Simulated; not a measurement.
Minus the highest occupied eigenvalue as an estimate of the ionisation energy, B to B4+. The LB94 potential has the -1/r tail that LDA and GGA lack but no energy functional. Calculated with a radial shooting solver on a logarithmic mesh with Libxc functionals: non-relativistic Kohn-Sham, LB94 model potential, spin-polarised, spherical densities, point nucleus; open shells are filled with parallel spins first.

| species | configuration | HOMO | -e(HOMO) (eV) | <r> (bohr) | IE, NIST (eV) | kind |
|---|---|---|---|---|---|---|
| B | [He] 2s2 2p1 | 2p up | 8.051 | 2.13 | 8.298 | exp. |
| B+ | [He] 2s2 | 2s | 24.064 | 1.78 | 25.155 | exp. |
| B2+ | [He] 2s1 | 2s up | 37.492 | 1.63 | 37.931 | exp. |
| B3+ | [He] | 1s | 251.55 | 0.326 | 259.37 | theory |
| B4+ | 1s1 | 1s up | 329.43 | 0.302 | 340.23 | theory |

Reference values: NIST Atomic Spectra Database (exp. = measured, semi-emp. = semi-empirical, theory = theoretical value adopted there). Open shells are spherical and high-spin; term and fine-structure splittings are not resolved.

Time and hardware: 5 timed runs behind this needed 0.03 to 3.5 s of wall time each (median 0.06 s), on one thread (processor not recorded).
